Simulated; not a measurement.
Lr83+, configuration [Ar] 3d2. Method: Dirac Kohn-Sham, LB94 model potential, spin-unpolarised, spherical densities, finite nucleus; open shells fill j = l - 1/2 first; Fermi nuclear charge, rms radius 5.95 fm (estimated from 0.836 A^(1/3) + 0.57 fm); computed with a radial shooting solver on a logarithmic mesh with Libxc functionals.

Normalised radial functions P(r) = r R(r) (large component), r in bohr:

```
   r/bohr * 2p3/2, o 3p1/2, + 3d3/2 (the largest magnitude, 4.33, reaches the edge; | marks zero, & curves that meet)
0.0006069                             &o
0.0007532                             &o
0.0009274                             &o
 0.001151                             &o
 0.001429                             & o
 0.001773                             +*o
   0.0022                             +*o
 0.002731                             +* o
 0.003362                             + * o
 0.004173                             + * o
 0.005179                             +  * o
 0.006428                             +    *o
 0.007978                             +      *o
 0.009901                             |+       &
  0.01219                             |+         o*
  0.01513                             | +         o  *
  0.01878                             | +         o      *
   0.0233                             |   +       o         *
  0.02892                             |     +   o              *
   0.0359                             |      o+                  *
   0.0442                             |o         +               *
  0.05485                       o     |              +        *
  0.06808                o            |                 +*
  0.08449          o                  |            *     +
   0.1049         o                   |      *           +
   0.1291           o                 |  *            +
   0.1602                 o           |*          +
   0.1989                      o      *      +
   0.2468                          o  *  +
   0.3063                            o*+
   0.3802                             &
```

2p3/2: eigenvalue -29695 eV, 0 radial nodes, <r> = 0.0486 bohr, 90 % of the charge inside 0.0790 bohr. 3p1/2: eigenvalue -14166.2 eV, 1 radial node at r = 0.0461 bohr, <r> = 0.109 bohr, 90 % of the charge inside 0.166 bohr. 3d3/2: eigenvalue -11889.0 eV, 0 radial nodes, <r> = 0.108 bohr, 90 % of the charge inside 0.166 bohr.

Time and hardware: the calculation behind this took 0.09 s on one thread (processor not recorded).
